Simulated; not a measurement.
Values are calculated unless marked as measured or tabulated.
All-electron atom: Fm17+ in [Hg] 5f3.

Level of theory: non-relativistic Kohn-Sham, TPSS, spin-polarised, spherical densities, point nucleus; open shells are filled with parallel spins first (spin-orbit coupling, left out, can overturn this in heavy ions); meta-GGA in the generalised Kohn-Sham scheme; relativity is left out, which matters for an element this heavy (a radial shooting solver on a logarithmic mesh with Libxc functionals).

Energy parts (hartree):
total: -31197.3941
kinetic: 31192.3057
electron-nucleus: -72941.5164
Hartree: 11036.3561
exchange-correlation: -484.5395

Orbitals (lengths in bohr, moments of r in powers of bohr):
\begin{tabular}{lrrrrr}
orbital & occ. & eigenvalue (hartree) & <r^4> & <r^2> & <r> \\ \hline
1s up & 1 & -4404.995 & 2.339e-07 & 0.0003049 & 0.01511 \\
1s down & 1 & -4404.995 & 2.339e-07 & 0.0003049 & 0.01511 \\
2s up & 1 & -787.6501 & 0.00003612 & 0.004653 & 0.06304 \\
2s down & 1 & -787.6487 & 0.00003612 & 0.004653 & 0.06304 \\
2p up & 3 & -764.4327 & 0.00002229 & 0.003410 & 0.05312 \\
2p down & 3 & -764.4320 & 0.00002229 & 0.003410 & 0.05312 \\
3s up & 1 & -213.6327 & 0.001130 & 0.02766 & 0.1559 \\
3s down & 1 & -213.5986 & 0.001130 & 0.02766 & 0.1559 \\
3p up & 3 & -202.1061 & 0.0009721 & 0.02514 & 0.1475 \\
3p down & 3 & -202.0750 & 0.0009720 & 0.02513 & 0.1475 \\
3d up & 5 & -180.6434 & 0.0006095 & 0.01887 & 0.1274 \\
3d down & 5 & -180.6204 & 0.0006093 & 0.01887 & 0.1274 \\
4s up & 1 & -65.63961 & 0.02035 & 0.1202 & 0.3271 \\
4s down & 1 & -65.63187 & 0.02034 & 0.1202 & 0.3271 \\
4p up & 3 & -60.15140 & 0.02055 & 0.1196 & 0.3251 \\
4p down & 3 & -60.14163 & 0.02053 & 0.1195 & 0.3251 \\
4d up & 5 & -49.90803 & 0.02035 & 0.1161 & 0.3183 \\
4d down & 5 & -49.89311 & 0.02032 & 0.1160 & 0.3182 \\
4f up & 7 & -35.63964 & 0.01819 & 0.1034 & 0.2990 \\
4f down & 7 & -35.61191 & 0.01815 & 0.1033 & 0.2990 \\
5s up & 1 & -23.92126 & 0.2967 & 0.4656 & 0.6469 \\
5s down & 1 & -23.81603 & 0.2958 & 0.4647 & 0.6462 \\
5p up & 3 & -21.62274 & 0.3367 & 0.4932 & 0.6646 \\
5p down & 3 & -21.51308 & 0.3358 & 0.4924 & 0.6640 \\
5d up & 5 & -17.49202 & 0.4461 & 0.5601 & 0.7057 \\
5d down & 5 & -17.37517 & 0.4459 & 0.5596 & 0.7052 \\
5f up & 3 & -12.30431 & 0.7841 & 0.7229 & 0.7969 \\
5f down & 0 & -12.18343 & 0.7918 & 0.7253 & 0.7979 \\
6s up & 1 & -11.48868 & 3.230 & 1.559 & 1.187 \\
6s down & 1 & -11.41208 & 3.280 & 1.572 & 1.192 \\
\end{tabular}

The highest occupied level is 6s down at -310.54 eV. The configuration is held as typed, so some empty levels lie below it. Spin moment in Bohr magnetons: 3. The density falls to 0.001 e/bohr^3 at r = 2.20 bohr. Virial ratio -V/T = 2.00016. Summed over all electrons, <r^2> = 18.78 bohr^2, which gives a Langevin (diamagnetic) susceptibility term of -14.9 x 10^-6 cm^3/mol. The electron density at the nucleus is 7.242e+05 e/bohr^3. The spin density at the nucleus is -0.852 e/bohr^3 (1s 0.009, 2s -0.324, 3s -1.280, 4s 0.121, 5s -2.573, 6s 3.196). For comparison, the ionisation energy in NIST's Atomic Spectra Database is 351 eV (theoretical). In exact Kohn-Sham theory the highest level is minus the ionisation energy, but local and semilocal functionals leave it too shallow, through self-interaction and a potential that decays too fast; potentials with the right tail come closer.

The calculation behind this needed 0.26 s of wall time on one thread (processor not recorded).
